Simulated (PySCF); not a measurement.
The PySCF input:
```python
from pyscf import gto, scf, cc

mol = gto.Mole()
mol.atom = '''
    C    -0.03747748    1.18530286   -0.11525700
    S    -0.02095352   -0.61772925    0.15157957
    H     1.25160297   -0.85395482   -0.24996242
    H    -1.06827047    1.52354437   -0.03438541
    H     0.54627907    1.64404919    0.67989192
    H     0.37245221    1.44603148   -1.08584758
    H    -0.54194256   -0.98781933   -1.04342765
'''
mol.basis = 'def2-sv(p)'
mol.charge = 1
mol.verbose = 5
mol.build()

mf = scf.RHF(mol)
mf.kernel()

mycc = cc.CCSD(mf)
mycc.direct = True
mycc.kernel()
print('E(CCSD) = %.10f' % mycc.e_tot)
```

Q: Estimate the T1 diagnostic that PySCF with CCSD/def2-SV(P) returns for this input.

A: 0.007

Q: Give the coupled-cluster correlation energy (without the perturbative part) at the level CCSD/def2-SV(P).

A: -0.2989 Eh

Q: Give the number of basis functions at the level CCSD/def2-SV(P).

A: 42

Q: Estimate the total energy that CCSD/def2-SV(P) returns for this input.

A: -438.1479 Eh
